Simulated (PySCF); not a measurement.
NMR data simulated for an unnamed compound:

$^{1}$H NMR (300 MHz, computed): δ 1.24 (s, 9H).

$^{13}$C{$^{1}$H} NMR (computed): δ 178.1 (C), 42.6 (C), 28.7 (CH3).

PySCF 2.14.0 with density-fitted response routines calculation with σ from GIAO-B97-2/pcSseg-2 and geometry: PBE0-D3(BJ)/def2-TZVP; non-relativistic Hamiltonian, fast rotation and ring inversion assumed for equivalent nuclei, no solvent model, single conformer.

Scale: $^{1}$H (σref 31.64), $^{13}$C (σref 185.38) against TMS (reference shieldings calculated alike).

Which of these does the molecule contain: a tert-butyl group, a C≡C triple bond, an aldehyde, an ester?

## Answers


- A tert-butyl group: yes (δC 28.7, 42.6; δH 1.24 (s)).
- A C≡C triple bond: no.
- An aldehyde: no.
- An ester: no.

The data belong to pivaloyl fluoride (SMILES CC(C)(C)C(=O)F); they needn't prove each group on their own.

Carbon signals by region: 1 in the far downfield region (above 160 ppm), 2 below 50 ppm. Above 160 ppm: 178.1, carbonyl carbon.

Splittings by $^{19}$F in the carbon and heteronuclear signals aren't shown, as no couplings were computed. Shifts are as computed. Against solution values, carbons near 30 ppm lie about +3 ppm off and those near 130 ppm about +7 ppm. Of 1211 compounds with measured shifts, 218 miss one by over three times the rms of a fit or turn the order of signals round; such compounds aren't used in these exercises.

Timing: the B97-2/pcSseg-2 NMR shielding run behind this (16 atoms in its input) took 47 s of wall time on one thread of AMD EPYC 9R45, with a peak memory of 1.8 GiB. The host was shared with other jobs, which can slow a run.
